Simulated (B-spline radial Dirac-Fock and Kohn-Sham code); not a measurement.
Calculated with a B-spline atomic structure program, using Dirac-Fock ΔSCF + Breit + QED. Free neutral atoms.

Question: Order these X-ray lines by photon energy, lowest first.
A. Sn Lβ15
B. Pa Mα2
C. U Mζ1
D. Rh Lβ7
E. K Kα2
F. Sb Lα1

Answer: C (2502.6 eV), D (3007.6 eV), B (3075.6 eV), E (3310.9 eV), F (3605.5 eV), A (3905.7 eV).
